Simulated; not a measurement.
CH8GaNSi can be A, `C[SiH2][GaH][NH2]`, or B, `C[SiH](N)[GaH2]`.

Computed with an electronic-structure code on PBE0-D4/def2-TZVP structures; ΔE is electronic, products minus reactants. CCSD(T)/CBS is the MP2 limit (def2-TZVPP, def2-QZVPP) plus CCSD(T) − MP2 in def2-TZVPP, frozen cores. Functionals use def2-TZVPP. B3LYP here is the variant with VWN-RPA as its local correlation; programs differ in this. For Ga outer-core shells are correlated without core-valence functions, which leaves a few kJ/mol of doubt a bond. Scalar relativity is left out up to krypton. Each species was taken in one conformer, which may not be the lowest.

**Question.** Which is lower in electronic energy at CCSD(T)/CBS, and by how much? (An estimate is asked.)

**Answer.** The calculation gave: A, by 21.6 kJ/mol.

**Question.** Give E(B) − E(A) in kJ/mol with PBE0-D4, r2SCAN-D4, B3LYP-D4, B3LYP, CCSD(T)/def2-SVP, HF/def2-TZVPP, PBE-D4. (Estimate.)

**Answer.** The program gave: PBE0-D4 15.2, r2SCAN-D4 18.5, B3LYP-D4 15.2, B3LYP 18.1, CCSD(T)/def2-SVP 34.9, HF/def2-TZVPP 8.7, PBE-D4 19.8. None reverses the order clearly.

**Question.** Does the order hold for the free energy at 298.15 K (harmonic terms from PBE0-D4)? (An estimate is asked.)

**Answer.** The program gave: Yes: G(B) − G(A) = +19.5 kJ/mol, for one conformer each. Modes under 60 cm⁻¹, often nearly free rotors, make the harmonic entropy too high.

Largest T1 diagnostic: 0.014.

From BLYP to BHLYP (50 % exact exchange), in def2-TZVPP and without D4, E(B) − E(A) moves by −9.4 kJ/mol. Leaving LDA and LC-ωPBE aside and taking each functional with its dispersion term where it has one, the values, not all of them listed here, spread over 11.0 kJ/mol, from B97M-V to PBE-D4.

Wall times of runs on species here (12 atoms): PBE-D4/def2-TZVPP single point (2 runs), 2.9 to 3.1 s each; PBE0-D4/def2-TZVPP single point (2 runs), 3.8 to 4.2 s each; r2SCAN-D4/def2-TZVPP single point (2 runs), 6 to 6.5 s each; B97M-V/def2-TZVPP single point (2 runs), 11 s each; PBE0-D4/def2-TZVP relaxation (2 runs), 64 s to 2.2 min each; CCSD(T)/def2-TZVPP single point (2 runs), 3.8 to 3.9 min each. They ran on 4 threads of Arm Neoverse V1. The hosts were shared, and the program was a development build.
